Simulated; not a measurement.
Reactions of `CC=C(C)F`.

Isolated molecules relaxed with PBE0-D4/def2-TZVP; ΔE leaves out vibrations. CCSD(T)/CBS adds triple-zeta CCSD(T) − MP2 to the extrapolated MP2 energy (def2 sets, frozen cores). This one scheme is used for every species. Double bonds are as drawn, so ΔE can hold a change between cis and trans. Functionals use def2-TZVPP. Triplets are unrestricted, without spin–orbit coupling. Elements past krypton have def2 core potentials. For Br, I, Se outer-core shells are correlated without core-valence functions, which leaves a few kJ/mol of doubt a bond. Scalar relativity is left out up to krypton. Each species was taken in one conformer, which may not be the lowest.

| reaction | CCSD/CBS(def2) (eV) | ωB97M-V (eV) | PBE0-D4 (eV) |
| --- | --- | --- | --- |
| `C/C=C(/C)F` + `OCS` → `COCS` + `C/C=C\F` | 0.55 | 0.53 | 0.53 |
| `C/C=C(/C)F` + `[ZnH2]` → `C/C=[C](/F)[ZnH]` + CH₄ | -0.16 | -0.13 | -0.11 |
| `C/C=C(/C)F` + H₂ → `C=C(C)F` + CH₄ | -0.66 | -0.63 | -0.61 |
| `C/C=C(/C)F` + CH₄ → `CC=C(C)C` + H–F | -0.23 | -0.08 | -0.14 |
| `C/C=C(/C)F` + `N[SiH2]C=O` → `CN[SiH2]C=O` + `C=C(C)F` | 0.50 | 0.49 | 0.50 |
| `C/C=C(/C)F` + `CB(F)[SeH]` → `C[Se]B(C)F` + `C=C(C)F` | 0.14 | 0.14 | 0.16 |
| `C/C=C(/C)F` + HI → `C/C=C(\C)I` + H–F | -0.23 | -0.05 | -0.12 |
| `C/C=C(/C)F` + `OB([SiH3])Cl` → `COB([SiH3])Cl` + `C/C=C\F` | 0.77 | 0.77 | 0.78 |
| `C/C=C(/C)F` + HBr → `C/C(F)=C/Br` + CH₄ | 0.25 | 0.22 | 0.21 |
| `C/C=C(/C)F` → `C/C=C\F` + `[CH2]` (triplet) | 4.64 | 4.79 | 4.75 |

**Question.** Give the CCSD(T)/CBS values in the same order. (An estimate is asked.)

**Answer.** The program gave: 0.54, -0.19, -0.62, -0.25, 0.50, 0.13, -0.30, 0.77, 0.23, 4.75 eV.

Largest T1 diagnostic: 0.016, for `[ZnH2]`.

Wall-clock times of runs on species here (2 to 15 atoms): PBE0-D4/def2-TZVPP single point (22 runs), 0.05 to 6 s each; wB97M-V/def2-TZVPP single point (22 runs), 0.15 to 22 s each; PBE0-D4/def2-TZVP relaxation (22 runs), 0.15 to 46 s each; PBE0-D4/def2-TZVP vibrational analysis (17 runs), 0.15 s to 5.4 min each. They ran on 2 to 4 threads of various AMD EPYC, Arm Neoverse and Intel Xeon processors (where recorded). Some hosts were shared with other jobs. The program was a development build.
